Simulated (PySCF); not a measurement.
# Pa⁸⁷⁺ (protactinium, charge +87): Hartree-Fock from Schrödinger to Dirac-Coulomb-Breit

Occupied: 1s1/2, 2s1/2. Hartree-Fock calculated with PySCF 2.14 in an even-tempered Gaussian basis (18 s from 28 bohr⁻², ratio 2.3; 16 p from 34 bohr⁻², ratio 2.3), Gaussian nucleus throughout. NR is non-relativistic, sf-X2C the spin-free one-electron X2C Hamiltonian, X2C adds the bare one-electron spin-orbit term, X2C-SNSO screens it by Boettger's factors, DC is four-component Dirac-Coulomb, and the Gaunt and Breit terms are added at first order (total energies over the DC spinors, levels after relaxing the spinors in that mean field). QED terms are absent. Levels marked empty are virtual spinors of this ion.

```
Hamiltonian  E (hartree)  E − E(DC) (hartree)  CPU seconds
         NR  -10207.9215            1525.5419         0.44
     sf-X2C  -11725.3086               8.1548         0.26
        X2C  -11725.3086               8.1548         0.26
   X2C-SNSO  -11725.3086               8.1548         0.26
         DC  -11733.4634               0.0000          7.6
   DC+Gaunt  -11718.7698              14.6937           13
   DC+Breit  -11719.1130              14.3504           98
```

```tsv
level (eV)	NR	sf-X2C	X2C	X2C-SNSO	DC	DC+Gaunt	DC+Breit
1s1/2	-110142.5	-125454.6	-125454.6	-125454.6	-125647.3	-125296.6	-125301.0
2s1/2	-26820.5	-31576.2	-31576.2	-31576.2	-31602.8	-31558.0	-31562.6
2p1/2 (empty)	-26300.6	-27952.6	-30920.7	-30835.0	-30870.4	-30789.8	-30799.3
2p3/2 (empty)	-26300.6	-27952.6	-26918.8	-26939.5	-26944.9	-26905.6	-26915.4
3s1/2 (empty)	-11651.2	-13248.8	-13248.8	-13248.8	-13256.0	-13243.7	-13245.6
```

```
interval (eV)   X2C  X2C-SNSO    DC  DC+Gaunt  DC+Breit
2p3/2 − 2p1/2  4002      3895  3926      3884      3884
```

Weight of the small component: 1s1/2 0.125, 2s1/2 0.0312, 2p1/2 0.0309, 2p3/2 0.0269, 3s1/2 0.0130.

Koopmans' value for the highest occupied level at DC+Breit: 31562.6 eV, against an ionisation energy of 31520 ± 250 eV (theoretical estimate listed by NIST; NIST Atomic Spectra Database, ionization energies); the former lacks relaxation, correlation, QED and recoil.

The whole ladder took 120 s of wall time on 1 thread of Intel(R) Xeon(R) Platinum 8375C CPU @ 2.90GHz (shared host), launched as `OMP_NUM_THREADS=1 python relrun2.py TASK.json OUT` (a driver that calls PySCF for each Hamiltonian).
